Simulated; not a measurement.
One start relaxed at several levels (unnamed code in def2-TZVP; no orbitals frozen; the program runs unrestricted): [BeH2]+, multiplicity 2.

```xyz
3

Be    -0.0167     0.0152    -0.0236
H      0.5080    -0.7250     0.9058
H     -0.4913     0.7098    -0.8822
```
Charge +1, spin multiplicity 2.

CCSD(T) started from a stationary point reached with PBE0/def2-TZVP. Bonds are judged by distance (1.2 times the sum of covalent radii, 1.32 for bridging hydrogen, 1.5 where pieces are held stiffly; atoms across a flat four-ring of two O, N, S or halogen bridges, and doubly bridged s-block atoms, are not joined).

The multiplicity alone is fixed; the levels may sit in different spatial states.

```csv
level,first stationary point,lowering from it (kcal/mol),final structure,point group,Be–H bonds (Å),lowest mode (cm⁻¹),"rough cost (core-s, shared machine)"
PBE,minimum,0.0,"same bonds, bent, 89°",C2v,1.427,336,10
r2SCAN,minimum,0.0,"same bonds, bent, 84°",C2v,1.414,421,10
B3LYP (VWN5),minimum,0.0,"same bonds, bent, 93°",C2v,1.420 to 1.421,340,10
PBE0,minimum,0.0,"same bonds, bent, 81°",C2v,1.411,436,8
CCSD(T),minimum,0.0,…,C2v,…,…,10 (from a pre-relaxed start)
```

Estimate the withheld CCSD(T) entries.


- CCSD(T), final structure: same bonds, bent, 90°
- CCSD(T), Be–H bonds (Å): 1.426
- CCSD(T), lowest mode (cm⁻¹): 401

No other multiplicity that converged ends lower.
PBE: At the end point <S²> = 0.75.
r2SCAN, B3LYP (VWN5), PBE0: At the end point <S²> = 0.76.
CCSD(T): At the end point <S²> of the reference = 0.79.
